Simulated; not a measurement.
Isolated molecules relaxed with PBE0-D4/def2-TZVP; ΔE leaves out vibrations. CCSD(T)/CBS is the MP2 limit (def2-TZVPP, def2-QZVPP) plus CCSD(T) − MP2 in def2-TZVPP, frozen cores. DFT in def2-TZVPP. def2 core potentials past Kr. For Ge, I outer-core shells are correlated without core-valence functions, which leaves a few kJ/mol of doubt a bond. Scalar relativity is left out up to krypton. Each species was taken in one conformer, which may not be the lowest.

Consider the redistribution: `C=[CH][Ge]([F])([F])[F]` + `[Cl][Al]([Cl])[I]` → `[F][Ge]([F])([F])[I]` + `C=[CH][Al]([Cl])[Cl]`.

| level | ΔE (kJ/mol) |
| --- | --- |
| revPBE-D4 | 58.9 |
| r2SCAN-D4 | 63.4 |
| revPBE | 58.6 |
| BHLYP | 66.9 |
| CAM-B3LYP | 64.5 |
| LC-ωPBE | 70.6 |
| MP2/def2-TZVPP | 73.0 |
| SCS-MP2/def2-QZVPP | 72.5 |

Q: What does CCSD(T)/CBS give? (Estimate.)

A: Computed: +73.8 kJ/mol. The listed levels differ from it by -14.9, -10.4, -15.2, -6.9, -9.3, -3.2, -0.8, -1.3 kJ/mol.

Q: What do rigid-rotor, harmonic-oscillator terms from PBE0-D4/def2-TZVP frequencies (298.15 K, 1 bar) make of the CCSD(T)/CBS value? (An estimate is asked.)

A: the program gave: ΔZPE = -1.7 kJ/mol, ΔH = +72.6 kJ/mol, ΔS = -3 J/(mol·K), ΔG = +73.3 kJ/mol.

Largest T1 diagnostic among the species: 0.013.

From r2SCAN to r2SCAN0 (25 % exact exchange), in def2-TZVPP and without D4, ΔE moves by +4.6 kJ/mol. Leaving LDA and LC-ωPBE aside and taking each functional with its dispersion term where it has one, the values, not all of them listed here, spread over 16.4 kJ/mol, from BLYP-D4 to PBE-QIDH. LDA lies +4.2 kJ/mol from PBE without D4.

CCSD(T)/CBS has its own doubt, a few kJ/mol and more with outer-core shells, so smaller differences from it don't rank the levels.

Wall times of runs on species here (4 to 9 atoms): revPBE-D4/def2-TZVPP single point (4 runs), 1.2 to 4.1 s each; PBE-D4/def2-TZVPP single point (4 runs), 1.5 to 4.9 s each; MP2/def2-QZVPP single point (4 runs), 11 to 34 s each; CCSD(T)/def2-TZVPP single point (4 runs), 24 s to 3.2 min each. They ran on 2 to 4 threads of Arm Neoverse V2 or Intel Xeon Platinum 8488C (where recorded). Some hosts were shared, and the program was a development build.
